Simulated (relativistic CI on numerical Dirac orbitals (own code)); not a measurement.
**What each ingredient does to the levels of Cf73+**

Base calculation: Dirac-Coulomb-Breit CI, KLI orbitals optimised for each configuration, model QED (radiative potential, 1s self-energy scaled to tabulated hydrogen-like ionisation energies), unscaled Slater integrals.

Configuration list (outside the closed core [Ne]): 3s2.3p6.3d7, 3s2.3p5.3d8, 3s2.3p4.3d9, 3s.3p6.3d8, 3p6.3d9, 3s.3p5.3d9, 3s2.3p6.3d6.4s, 3s2.3p6.3d6.4p, 3s2.3p4.3d8.4s, 3s2.3p6.3d6.4d, 3s2.3p5.3d7.4s, 3s2.3p4.3d8.4p, 3s2.3p6.3d6.4f, 3s2.3p4.3d8.4d, 3s2.3p5.3d7.4p, 3s2.3p6.3d5.4s2, 3s.3p5.3d8.4s, 3s2.3p5.3d7.4d, 3s2.3p6.3d5.4s.4p, 3s.3p5.3d8.4p, 3s2.3p5.3d7.4f, 3s.3p6.3d7.4s, 3s2.3p6.3d6.5s, 3s2.3p6.3d5.4s.4d, 3s.3p5.3d8.4d, 3s2.3p5.3d6.4s2, 3s2.3p6.3d6.5p, 3p6.3d8.4s, 3s2.3p6.3d6.5d, 3s.3p6.3d7.4p, 3s2.3p6.3d6.5f, 3p6.3d8.4p, 3s.3p6.3d6.4s2, 3s2.3p5.3d7.5s. Levels of other configurations are missing.

Variants: (1) configuration mixing switched off; (2) QED terms removed. Shifts of the energy above 3s2.3p6.3d7 4F_9/2, in eV, for the lowest level and the first level of each name with at least 55 % of one term (blank where a level changes its place among those of its configuration and J or its character, or is not in the variant):

```tsv
Level	Base	Δ(1)	Δ(2)
3s2.3p6.3d7 4F_9/2	0.00	0.00	0.00
3s2.3p6.3d7 4F_7/2	257.57	-0.21	-0.58
3s2.3p6.3d7 2H_11/2	276.67	-0.36	-0.58
3s2.3p6.3d7 2F_7/2	289.61	+0.35	-0.58
3s2.3p6.3d7 2F_5/2	294.89	+0.53	-0.58
3s2.3p6.3d7 2D_3/2	323.50	+1.57	-0.57
3s2.3p6.3d7 4F_5/2	524.47	-0.09	-1.16
3s2.3p6.3d7 2H_9/2	535.59	-0.33	-1.17
3s2.3p5.3d8 4G°_11/2	760.77	-1.64	+2.49
3s2.3p5.3d8 2D°_5/2	778.18	-0.86	+2.49
3s2.3p5.3d8 4F°_9/2	787.62	-0.86	+2.50
3s2.3p5.3d8 2P°_1/2	806.44	-0.60	+2.50
3s2.3p5.3d8 2P°_3/2	828.56	-0.16	+2.50
3s2.3p5.3d8 4G°_9/2	1028.97	-1.55	+1.91
3s2.3p5.3d8 2H°_11/2	1056.80	-1.51	+1.92
3s2.3p5.3d8 2G°_9/2	1086.30	-0.90	+1.92
3s2.3p5.3d8 2F°_5/2	1105.24	+0.33	+1.93
3s2.3p5.3d8 4D°_1/2	1328.64	-0.23	+1.34
3s2.3p4.3d9 4F_9/2	1573.92	-0.99	+4.84
3s2.3p4.3d9 2P_1/2	1588.54	+0.08	+4.84
3s2.3p4.3d9 2D_5/2	1616.04	-0.76	+4.84
3s2.3p4.3d9 4P_1/2	1866.78	-0.19	+4.28
```

At this charge energies of transitions that change n are usually good to better than 1 %, and those within a shell (Δn = 0) to a few per cent.

Ionisation energy from the two ground configurations alone: base 9289.43 eV. The NIST ASD value (theoretical) is 9290 eV.

LS names give the leading component of a level, which can be under half, so a name can repeat, a term be missing and a line seem to break the LS rules.

Cost: 3 timed runs behind this needed 7.1 to 9.1 s of wall time each, on one thread (processor not recorded).
